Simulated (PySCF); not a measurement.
V(O)(OH)3 (H₃O₄V), SMILES [O]=[V]([OH])([OH])[OH], multiplicity 1. Atoms are numbered in the order given.

```xyz
8

V      0.0000     0.0000    -0.0211
O      0.0000     0.0000    -1.5620
O      1.4350     0.8285     0.5485
H      2.0832     1.2027    -0.0606
O      0.0000    -1.6570     0.5485
H      0.0000    -2.4055    -0.0606
O     -1.4350     0.8285     0.5485
H     -2.0832     1.2027    -0.0606
```
Charge 0, spin multiplicity 1.

Geometry: ωB97X-D3(BJ)/def2-SVP. The multiplicity is an assumed one; other spin states were not compared. The values are those of a single conformer.

Method: PBE/def2-TZVP (PySCF).

ESP charges are fitted to the potential on shells at 1.4 to 2.0 van der Waals radii. Atomic charges (e):

```csv
atom,meta-Löwdin,Mulliken,IAO,ESP fit
V1,1.30,1.27,1.37,[?]
O2,-0.41,-0.42,-0.44,[?]
O3,-0.65,-0.61,-0.69,[?]
H4,0.36,0.33,0.38,[?]
O5,-0.65,-0.61,-0.69,[?]
H6,0.36,0.33,0.38,[?]
O7,-0.65,-0.61,-0.69,[?]
H8,0.36,0.33,0.38,[?]
```

Question: Complete the blanks. (An estimate is asked for; the answer gives what the named calculation found.)

Answer: 
- V1, ESP fit: 1.05
- O2, ESP fit: -0.44
- O3, ESP fit: -0.59
- H4, ESP fit: 0.39
- O5, ESP fit: -0.58
- H6, ESP fit: 0.38
- O7, ESP fit: -0.59
- H8, ESP fit: 0.39
